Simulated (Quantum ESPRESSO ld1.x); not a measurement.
Values are calculated unless marked as measured or tabulated.
The actinium ion Ac85+, 4 electrons, occupied as [He] 2s1 7f1 (not the ground configuration).

Level of theory: Dirac Kohn-Sham, LDA (Slater exchange, Perdew-Zunger correlation), spin-unpolarised, spherical densities, point nucleus; open shells fill j = l - 1/2 first (ld1.x of Quantum ESPRESSO 7.5).

Energy parts (eV):
total: -275239
kinetic: 363155
electron-nucleus: -641830
Hartree: 5309
exchange-correlation: -1873

Orbitals (lengths in bohr, moments of r in powers of bohr):
| orbital | occ. | eigenvalue (eV) | <r^2> |
|---|---|---|---|
| 1s1/2 | 2 | -119181 | 0.0002843 |
| 2s1/2 | 1 | -30120.9 | 0.003907 |
| 7f5/2 | 1 | -2068.66 | 0.6741 |
| 7f7/2 | 0 | -2058.49 | 0.6813 |

The highest occupied level is 7f5/2 at -2068.7 eV. The density falls to 0.001 e/bohr^3 at r = 1.41 bohr. Summed over all electrons, <r^2> = 0.6786 bohr^2, which gives a Langevin (diamagnetic) susceptibility term of -0.537 x 10^-6 cm^3/mol.

Timing: the run behind this took 0.59 s (wall time) on one thread (processor not recorded).
